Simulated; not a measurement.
`S=C[SiH2][SeH]` + CH₃SH → `CS[SiH2][SeH]` + `C=S`  (ligand exchange at the Si–C bond)

Isolated molecules relaxed with PBE0-D4/def2-TZVP; ΔE leaves out vibrations. CCSD(T)/CBS adds triple-zeta CCSD(T) − MP2 to the extrapolated MP2 energy (def2 sets, frozen cores). This one scheme is used for every species. Functionals use def2-TZVPP. For Se outer-core shells are correlated without core-valence functions, which leaves a few kJ/mol of doubt a bond. Scalar relativity is left out up to krypton. One conformer a species, not always the lowest.

`S=C[SiH2][SeH]`:

Z-matrix (Å, degrees):
```
Si
C 1 1.877
Se 1 2.283 2 110.1
H 1 1.478 2 109.2 3 117.0
H 1 1.486 2 109.2 3 -120.1
S 2 1.611 1 122.8 3 -117.2
H 2 1.095 1 118.1 3 61.7
H 3 1.469 1 92.8 2 -78.4
```

CH₃SH:

```xyz
6

C     0.190   -0.283    0.353
S    -1.137    0.393   -0.668
H     0.922   -0.822   -0.247
H    -0.283   -0.987    1.038
H     0.680    0.494    0.939
H    -0.373    1.206   -1.414
```

`CS[SiH2][SeH]`:

Z-matrix (Å, degrees):
```
C
S 1 1.814
H 1 1.089 2 106.8
H 1 1.090 2 111.0 3 118.8
H 1 1.090 2 110.5 3 -118.7
Si 2 2.117 1 100.1 3 172.9
Se 6 2.290 2 111.9 1 -59.5
H 6 1.485 2 112.6 1 59.7
H 6 1.482 2 104.6 1 -179.6
H 7 1.468 6 92.3 2 122.7
```

`C=S`:

Cartesian coordinates in Å:
```
C 0.102 0.010 -0.039
S -1.384 -0.134 0.536
H 0.807 0.744 0.350
H 0.475 -0.620 -0.847
```

Problem. Is it downhill or uphill in electronic energy at CCSD(T)/CBS, and by how much? (Best estimate.)

Solution. The program gave: Downhill: ΔE = -61.9 kJ/mol.

Problem. What do these levels give: PBE-D4, PBE, SCS-MP2/def2-TZVPP, CCSD(T)/def2-TZVPP, MP2/CBS(def2), CCSD/CBS(def2)? (An estimate is asked.)

Solution. The calculation gave: PBE-D4 -61.7, PBE -59.3, SCS-MP2/def2-TZVPP -59.2, CCSD(T)/def2-TZVPP -59.7, MP2/CBS(def2) -64.6, CCSD/CBS(def2) -61.0 kJ/mol.

Largest T1 diagnostic among the species: 0.016.

The D4 term adds −3.9 kJ/mol with B3LYP and −2.1 kJ/mol with PBE0; it sums over pairs of atoms, weighted by their polarisabilities, and B3LYP, whose exchange is more repulsive, gets the larger term.

B3LYP here is the variant with VWN-RPA as its local correlation; programs differ in this.

Wall-clock times of runs on species here (4 to 10 atoms): PBE-D4/def2-TZVPP single point (4 runs), 0.4 to 2.9 s each; PBE0-D4/def2-TZVPP single point (4 runs), 0.35 to 4.2 s each; PBE0-D4/def2-TZVP vibrational analysis (2 runs), 7.5 to 12 s each; PBE0-D4/def2-TZVP relaxation (4 runs), 2.7 s to 2.6 min each; CCSD(T)/def2-TZVPP single point (4 runs), 1.4 s to 3.1 min each. They ran on 2 to 4 threads of Arm Neoverse V1 or Intel Xeon 6975P-C. The hosts were shared with other jobs. The program was a development build.
